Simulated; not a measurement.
Ru(C5H4Me)(CO)2(SH) (C8H8O2RuS), relaxed as a triplet with UKS PBE-D4/def2-SVP, starting from the PBE-D4/def2-SVP geometry of the neutral singlet. Force threshold 0.03 eV/Å.

In the def2 sets Ru takes a core potential; there is no spin–orbit coupling. At PBE-D4/def2-SVP a singlet of charge 0 lies 1.91 eV below the triplet, each at its own geometry.

Start:

```xyz
20

Ru   -0.3126    0.7483    0.5294
C     0.4404   -1.0303   -0.7847
C     0.9354   -2.3496   -0.2827
C    -0.9212   -0.7072   -1.1237
C    -0.9536    0.6497   -1.6148
C     0.3797    1.1723   -1.5606
C     1.2399    0.1324   -1.0430
H     1.8760   -2.2359    0.2879
H     1.1304   -3.0275   -1.1402
H     0.1904   -2.8364    0.3753
H    -1.7759   -1.3892   -1.0428
H    -1.8395    1.1804   -1.9844
H     0.6967    2.1698   -1.8877
H     2.3225    0.2067   -0.8853
C    -1.9354    1.2845    1.2488
O    -2.9711    1.6123    1.6677
C     0.5872    2.1067    1.4194
O     1.1771    2.9606    1.9465
S     0.0384   -0.7271    2.4156
H    -0.3047    0.0797    3.4592
```

```tsv
step	energy (eV)	largest force component (eV/Å)	SCF passes
1	-25908.7813	1.227	27
2	-25909.0665	0.546	32
3	-25909.0961	0.508	25
4	-25909.1142	0.323	29
5	-25909.1270	0.116	29
6	-25909.1298	0.071	25
7	-25909.1312	0.042	26
8	-25909.1317	0.037	26
9	-25909.1324	0.027	25
10	-25909.1338	0.156	30
11	-25909.1353	0.299	28
12	-25909.1367	0.680	28
13	-25909.1407	0.723	28
14	-25909.1516	0.454	28
15	-25909.1643	0.360	30
16	-25909.1682	0.667	27
17	-25909.1734	0.505	25
18	-25909.1802	0.209	27
19	-25909.1831	0.079	28
20	-25909.1853	0.084	28
21	-25909.1858	0.048	25
22	-25909.1861	0.027	26
```

Force components are those of the run's own axes.

End:

```tsv
atom	x (Å)	y (Å)	z (Å)
Ru1	-0.370	0.888	0.676
C2	0.494	-1.123	-0.830
C3	1.254	-2.336	-0.402
C4	-0.887	-1.017	-1.072
C5	-1.195	0.354	-1.442
C6	0.037	1.085	-1.522
C7	1.064	0.208	-1.032
H8	1.910	-2.117	0.465
H9	1.908	-2.703	-1.222
H10	0.573	-3.160	-0.113
H11	-1.626	-1.817	-0.935
H12	-2.181	0.722	-1.755
H13	0.174	2.099	-1.914
H14	2.135	0.445	-0.982
C15	-1.691	2.127	1.158
O16	-2.519	2.905	1.417
C17	0.833	1.945	1.636
O18	1.606	2.615	2.196
S19	-0.711	-0.907	2.251
H20	-0.807	-0.213	3.422
```

By distances, no bond broke or formed. The bond that changes most is Ru1–C4, from 2.29 to 2.64 Å (atoms count from 1).

The force fell under the threshold at step 9, but the optimiser went on and released 0.054 eV more. No frequencies were taken in this run, so the end may be a saddle point.

Hardware: 2 threads of AMD EPYC 7R13 on a shared host and a share (18 GiB) of an NVIDIA H100 80GB HBM3. Wall time 54 s, peak host memory 0.9 GiB.
